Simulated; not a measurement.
Nudged elastic band run: BBrCl2H2

The input (input.yaml):

```yaml
crystal:
  periodic: [false, false, false]
  atoms:
    - { symbol: B, position_ang: [-0.005671, 0.457191, -0.227825] }
    - { symbol: H, position_ang: [-0.001419, 0.629823, 0.968761] }
    - { symbol: Cl, position_ang: [1.510415, 0.404168, -1.099163] }
    - { symbol: Cl, position_ang: [-1.529498, 0.327869, -1.077401] }
    - { symbol: Br, position_ang: [0.088179, -2.888453, 1.207433] }
    - { symbol: H, position_ang: [0.073994, -2.015896, 2.347396] }
basis:
  gaussian: { orbitals: def2-SVP }
hamiltonian:
  xc: pbe
neb:
  order_check: false
  images: 2
  f_tol: 0.05
  max_iterations: 60
  climbing: true
  final_atoms:
    - { symbol: B, position_ang: [0.02020908, -0.71750119, -0.75020233] }
    - { symbol: H, position_ang: [0.01588244, 0.35383453, 2.49382251] }
    - { symbol: Cl, position_ang: [1.51392243, 0.17018674, -0.97318442] }
    - { symbol: Cl, position_ang: [-1.51933834, 0.09401085, -0.95068811] }
    - { symbol: Br, position_ang: [0.0702995, -2.57894603, -0.29990539] }
    - { symbol: H, position_ang: [0.03502488, -0.4068829, 2.59935873] }
  initial_path:
    images:
      - { positions_ang: [[-0.005671, 0.457191, -0.227825], [-0.001419, 0.629823, 0.968761], [1.510415, 0.404168, -1.099163], [-1.529498, 0.327869, -1.077401], [0.088179, -2.888453, 1.207433], [0.073994, -2.015896, 2.347396]] }
      - { positions_ang: [[-0.00292711, 0.16134192, -0.06228438], [8.74e-05, 0.17859876, 1.36245229], [1.57533367, 0.17016118, -0.973839], [-1.58569729, 0.14039951, -0.9634112], [0.09721412, -2.45090302, 0.84955093], [0.0519892, -1.28489635, 1.90673237]] }
      - { positions_ang: [[0.00569958, -0.23022214, -0.23641016], [0.00585455, 0.0866026, 1.87080612], [1.57650281, 0.09216743, -0.93184614], [-1.58231073, 0.06244679, -0.92117358], [0.09125429, -2.34773403, 0.3471048], [0.0389995, -0.74855865, 1.99071995]] }
      - { positions_ang: [[0.02020908, -0.71750119, -0.75020233], [0.01588244, 0.35383453, 2.49382251], [1.51392243, 0.17018674, -0.97318442], [-1.51933834, 0.09401085, -0.95068811], [0.0702995, -2.57894603, -0.29990539], [0.03502488, -0.4068829, 2.59935873]] }
```

Run as:

```bash
$ dft run input.yaml --threads 2 --pin off --max-ram 3072MiB --backend cpu --events-out ev --progress --plain --runs-dir out
```

Output, in part (warnings, iteration lines, the closing report on the highest movable image, with atoms numbered from 0):

```
NEB end point (image 0): max|allowed force component| = 8.862e-3 eV/Å (the criterion of neb.relax_end_points is 1.000e-2)
NEB end point (image 3): max|allowed force component| = 1.302e-2 eV/Å (the criterion of neb.relax_end_points is 1.000e-2)
NEB iter   1: max|band force component| = 3.361e0 eV/Å  barrier→ = 1.1103 eV  barrier← = 1.5932 eV  Δτ_max = 0.2000 Å  (98 SCF iters)
NEB iter   2: max|band force component| = 2.228e0 eV/Å  barrier→ = 0.4304 eV  barrier← = 0.9133 eV  Δτ_max = 0.2000 Å  (63 SCF iters)
NEB iter   3: max|band force component| = 1.918e0 eV/Å  barrier→ = 0.2985 eV  barrier← = 0.7815 eV  Δτ_max = 0.0710 Å  (60 SCF iters)
NEB iter   4: max|band force component| = 1.253e0 eV/Å  barrier→ = 0.2788 eV  barrier← = 0.7617 eV  Δτ_max = 0.1284 Å  (51 SCF iters)
NEB iter   5: max|band force component| = 6.367e-1 eV/Å  barrier→ = 0.2426 eV  barrier← = 0.7255 eV  Δτ_max = 0.2000 Å  (57 SCF iters)
NEB iter   6: max|band force component| = 6.091e-1 eV/Å  barrier→ = 0.1978 eV  barrier← = 0.6808 eV  Δτ_max = 0.1958 Å  (57 SCF iters)
NEB iter   7: max|band force component| = 5.294e-1 eV/Å  barrier→ = 0.1768 eV  barrier← = 0.6597 eV  CI = image 1  Δτ_max = 0.1985 Å  (59 SCF iters)
NEB iter   8: max|band force component| = 1.106e0 eV/Å  barrier→ = 0.5549 eV  barrier← = 1.0378 eV  CI = image 1  Δτ_max = 0.1006 Å  (59 SCF iters)
NEB iter   9: max|band force component| = 1.156e0 eV/Å  barrier→ = 0.6651 eV  barrier← = 1.1480 eV  CI = image 1  Δτ_max = 0.1000 Å  (55 SCF iters)
NEB iter  10: max|band force component| = 1.211e0 eV/Å  barrier→ = 0.6842 eV  barrier← = 1.1671 eV  CI = image 1  Δτ_max = 0.2000 Å  (57 SCF iters)
NEB iter  11: max|band force component| = 3.823e0 eV/Å  barrier→ = 0.6984 eV  barrier← = 1.1813 eV  CI = image 1  Δτ_max = 0.1010 Å  (65 SCF iters)
NEB iter  12: max|band force component| = 1.916e0 eV/Å  barrier→ = 0.8139 eV  barrier← = 1.2968 eV  CI = image 1  Δτ_max = 0.0999 Å  (60 SCF iters)
NEB iter  13: max|band force component| = 9.228e-1 eV/Å  barrier→ = 0.7280 eV  barrier← = 1.2109 eV  CI = image 1  Δτ_max = 0.0996 Å  (65 SCF iters)
NEB iter  14: max|band force component| = 6.647e-1 eV/Å  barrier→ = 0.6562 eV  barrier← = 1.1391 eV  CI = image 1  Δτ_max = 0.0247 Å  (56 SCF iters)
NEB iter  15: max|band force component| = 4.558e-1 eV/Å  barrier→ = 0.6439 eV  barrier← = 1.1268 eV  CI = image 1  Δτ_max = 0.0417 Å  (55 SCF iters)
NEB iter  16: max|band force component| = 1.340e-1 eV/Å  barrier→ = 0.6526 eV  barrier← = 1.1356 eV  CI = image 1  Δτ_max = 0.1981 Å  (55 SCF iters)
NEB iter  17: max|band force component| = 2.602e0 eV/Å  barrier→ = 0.6516 eV  barrier← = 1.1345 eV  CI = image 1  Δτ_max = 0.0964 Å  (59 SCF iters)
NEB iter  18: max|band force component| = 1.226e0 eV/Å  barrier→ = 0.6502 eV  barrier← = 1.1332 eV  CI = image 1  Δτ_max = 0.1449 Å  (56 SCF iters)
NEB iter  19: max|band force component| = 4.847e-1 eV/Å  barrier→ = 0.6499 eV  barrier← = 1.1328 eV  CI = image 1  Δτ_max = 0.1982 Å  (61 SCF iters)
NEB iter  20: max|band force component| = 2.936e0 eV/Å  barrier→ = 0.6498 eV  barrier← = 1.1327 eV  CI = image 1  Δτ_max = 0.0857 Å  (54 SCF iters)
NEB iter  21: max|band force component| = 6.362e-1 eV/Å  barrier→ = 0.6498 eV  barrier← = 1.1327 eV  CI = image 1  Δτ_max = 0.1243 Å  (47 SCF iters)
NEB iter  22: max|band force component| = 2.597e-1 eV/Å  barrier→ = 0.6498 eV  barrier← = 1.1327 eV  CI = image 1  Δτ_max = 0.1871 Å  (49 SCF iters)
NEB iter  23: max|band force component| = 2.855e0 eV/Å  barrier→ = 0.6498 eV  barrier← = 1.1327 eV  CI = image 1  Δτ_max = 0.0999 Å  (49 SCF iters)
NEB iter  24: max|band force component| = 6.019e-1 eV/Å  barrier→ = 0.6498 eV  barrier← = 1.1327 eV  CI = image 1  Δτ_max = 0.0738 Å  (49 SCF iters)
NEB iter  25: max|band force component| = 2.283e-1 eV/Å  barrier→ = 0.6498 eV  barrier← = 1.1327 eV  CI = image 1  Δτ_max = 0.0172 Å  (42 SCF iters)
NEB iter  26: max|band force component| = 4.070e-2 eV/Å  barrier→ = 0.6498 eV  barrier← = 1.1327 eV  CI = image 1  Δτ_max = 0.0000 Å  (96 SCF iters)
Total energy: -95762.98818984 eV, -3519.2249054919 hartree
Atom 0 at     0.014078    -0.246746     0.065579 Å, force    -0.000047    -0.000004    -0.000035 eV/Å
Atom 1 at     0.011863     0.213497     1.291121 Å, force     0.000009    -0.000002     0.000001 eV/Å
Atom 2 at     1.548559     0.159909    -0.720682 Å, force     0.000037    -0.000007     0.000020 eV/Å
Atom 3 at    -1.549641     0.084742    -0.698041 Å, force    -0.000004    -0.000017     0.000024 eV/Å
Atom 4 at     0.072511    -2.442438     0.772106 Å, force    -0.000001     0.000010    -0.000017 eV/Å
Atom 5 at     0.038630    -0.854261     1.409118 Å, force     0.000006     0.000020     0.000008 eV/Å
Dipole moment:     0.000359     0.073986     0.294430 e Å
```

It converged. Another band between the same ends (7 images) ends at a top of the same energy, where a vibrational analysis finds 1 clearly imaginary mode. So few images can step over the top or miss a turn of the path. The orbitals stay closed-shell, which can raise the energy where a bond breaks towards radicals; this wasn't checked here.

Final band (atoms are numbered from 1 in the order of the input):

| image | path coordinate (Å) | energy (eV) | B1–H2 (Å) | Br5–H6 (Å) | B1–Br5 (Å) |
| --- | --- | --- | --- | --- | --- |
| 0 | 0.00 | 0.00 | 1.21 | 1.44 | 3.64 |
| 1 | 1.97 | 0.65 | 1.31 | 1.71 | 2.31 |
| 2 | 3.14 | -0.30 | 2.41 | 2.66 | 1.93 |
| 3 | 4.31 | -0.48 | 3.42 | 3.62 | 1.92 |

Run time: 70 s on 2 threads of Arm Neoverse V2, with other jobs on the host, peak memory 0.14 GiB.
